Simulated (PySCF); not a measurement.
Species: [Pt(phosphinine)Cl3]-, C5H5Cl3PPt (charge -1 and singlet state).
Bonds: Pt1–P2, Pt1–Cl13, Pt1–Cl14, Pt1–Cl15, P2–C3, P2–C7, C3–C4, C4–C5, C5–C6, C6–C7. Hydrogens: H8 on C3; H9 on C4; H10 on C5; H11 on C6; H12 on C7.

Method: PySCF 2.14.0, PBE0-D3(BJ)/def2-SVP geometry optimisation, gas phase, def2 core potentials past Kr.

(1) What internal coordinates does the optimisation give?

Results:

(1) 
```json
{"bond": "Pt1–P2", "length (Å)": "2.185"}
{"bond": "Pt1–Cl13, Pt1–Cl15", "length (Å)": "2.348"}
{"bond": "Pt1–Cl14", "length (Å)": "2.338"}
{"bond": "P2–C3, P2–C7", "length (Å)": "1.721"}
{"bond": "C3–C4, C6–C7", "length (Å)": "1.390"}
{"bond": "C3–H8, C7–H12", "length (Å)": "1.093"}
{"bond": "C4–C5, C5–C6", "length (Å)": "1.398"}
{"bond": "C4–H9, C6–H11", "length (Å)": "1.096"}
{"bond": "C5–H10", "length (Å)": "1.093"}
```

Bonds in one row agree within 0.01 Å and their mean is given. A selection of angles:
```json
{"angle": "P2–Pt1–Cl13", "degrees": "89.3"}
{"angle": "P2–Pt1–Cl14", "degrees": "179.7"}
{"angle": "Cl13–Pt1–Cl14", "degrees": "90.6"}
{"angle": "Cl13–Pt1–Cl15", "degrees": "178.6"}
{"angle": "Pt1–P2–C3", "degrees": "127.8"}
{"angle": "C3–P2–C7", "degrees": "104.0"}
{"angle": "P2–C3–C4", "degrees": "122.6"}
{"angle": "C3–C4–C5", "degrees": "124.2"}
{"angle": "C4–C5–C6", "degrees": "122.4"}
```

Dihedral angles: Cl13–Pt1–P2–C3 -1° (synperiplanar); Pt1–P2–C3–C4 179° (antiperiplanar); Pt1–P2–C7–C6 -179° (antiperiplanar); P2–C3–C4–C5 0° (synperiplanar); C3–C4–C5–C6 0° (synperiplanar); C4–C5–C6–C7 0° (synperiplanar); C5–C6–C7–P2 0° (synperiplanar).

P2 (phosphorus bonded to 2 C and Pt) is planar (angles 128.2°, 127.8° and 104.0°, sum 360.0°, 0.01 Å off the plane of its three neighbours). C5 (carbon bonded to 2 C and H) is planar (angles 122.4°, 118.8° and 118.8°, sum 360.0°, 0.00 Å off the plane of its three neighbours). C4 (carbon bonded to 2 C and H) is planar (angles 124.2°, 118.0° and 117.8°, sum 360.0°, 0.00 Å off the plane of its three neighbours). C3 (carbon bonded to C, P and H) is planar (angles 122.6°, 121.9° and 115.6°, sum 360.0°, 0.00 Å off the plane of its three neighbours). Of the pairs four or more bonds apart, H8···Cl13 is among the closest relative to their van der Waals radii: 2.72 Å, 92 % of the sum of Bondi's values. The 10 heavy atoms lie in one plane (0.016 Å rms). Pt1 (platinum bonded to 3 Cl and P) is square planar (angles from 89.3° to 179.7°).

No frequency check. The geometry's basis has no diffuse functions, a weakness for an anion.

On an Arm Neoverse V2 with one thread, no GPU (shared host), this took 13 min and 1.1 GiB of memory at its peak. That covers the optimisation of the geometry.
